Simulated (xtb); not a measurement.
The xtb input:
```
$ xtb coord --gfn 2 --uhf 1 --json

# file coord
$coord
      3.0177038374      -0.7632526717      -1.6526464519  c
      0.7212857473      -3.3888197244      -0.7807909175  si
     -2.6596076532      -2.1657236487      -0.8102218712  c
     -3.1430836698       0.7401743158       1.2564490804  si
     -0.7572083826       3.2405503387       0.2918599418  c
      2.6677247261       2.1756231491       0.3942156535  si
      2.7553901981      -0.2340708130      -3.6268989867  h
      4.9454786905      -1.4681917021      -1.5041750166  h
      1.3613103610      -4.4976053786       1.6865865000  h
     -3.2198947628      -1.7101504399      -2.7402598036  h
     -3.9294965413      -3.6605842241      -0.1872669835  h
     -2.7706186128       0.0538091577       3.9215687623  h
     -5.7276769626       1.7197008323       0.9406177926  h
     -1.2002278573       3.8899222937      -1.6126835631  h
     -0.9809186777       4.8805158022       1.5144394042  h
      3.3957632585       1.5770956171       3.0065737852  h
      4.3225889038       4.2024263596      -0.5506850711  h
$end
```

Question: What does this run give for the dipole moment, total energy, partial charges in atom order?

Answer: 
```yaml
dipole_moment: 0.52 D
total_energy: -17.1338 Eh
partial_charges_in_atom_order: C1 -0.25, Si2 0.35, C3 -0.25, Si4 0.46, C5 -0.26, Si6 0.46, H7 0.01, H8 0.00, H9 -0.10, H10 0.01, H11 0.00, H12 -0.12, H13 -0.11, H14 0.01, H15 0.00, H16 -0.12, H17 -0.11
```
